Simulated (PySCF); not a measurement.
CN6-CP (hexacyanotrimethylenecyclopropane) `N#CC(C#N)=C1C(=C(C#N)C#N)C1=C(C#N)C#N`, neutral singlet in the gas phase. The geometry is a symmetric top (two equal second moments of its nuclear charge) and had no frequency check at the DFT level, so a distortion to lower symmetry isn't ruled out.

Cartesian coordinates (Å):
SMILES: N#CC(=C1C(=C(C#N)C#N)C1=C(C#N)C#N)C#N
```xyz
18

N     -0.4763    -3.8850    -1.3906
C      0.1232    -2.9012    -1.2462
C      0.8660    -1.6927    -1.0712
C      2.1838    -1.6116    -1.6183
N      3.2541    -1.5502    -2.0644
C      0.3247    -0.6346    -0.4017
C     -0.7561    -0.0542     0.3081
C     -2.0169    -0.1446     0.8212
C     -2.5962     0.9541     1.5282
N     -3.0709     1.8442     2.1032
C     -2.7825    -1.3414     0.6660
N     -3.4084    -2.3115     0.5421
C      0.4317     0.6888     0.0941
C      1.1513     1.8371     0.2508
C      2.4729     1.9470    -0.2819
N      3.5469     2.0409    -0.7131
C      0.5988     2.9531     0.9523
N      0.1542     3.8622     1.5214
```
Charge 0, multiplicity 1.

All levels are single points at this geometry (B3LYP-D3(BJ)/def2-SVP); Pople sets use spherical d functions. Orbital energies aren't observables, and empty levels follow the basis.

```csv
level,HOMO (eV),LUMO (eV),gap (eV),dipole (D),"vertical IE, Delta-SCF (eV)"
B3LYP-D3(BJ)/def2-SVP in PySCF,-8.87,-6.10,2.77,0.00,–
CAM-B3LYP-D3(BJ)/def2-SVP in PySCF,-10.22,-5.27,4.95,0.00,–
B3LYP/6-311+G** in PySCF,-9.05,-6.30,2.75,0.00,–
M06-2X/6-31G* in PySCF,-10.02,-5.44,4.58,0.00,–
PBE/6-31G* in PySCF,-7.93,-6.25,1.68,0.00,–
SVWN5/6-31G* in PySCF,-8.16,-6.49,1.67,0.00,–
```
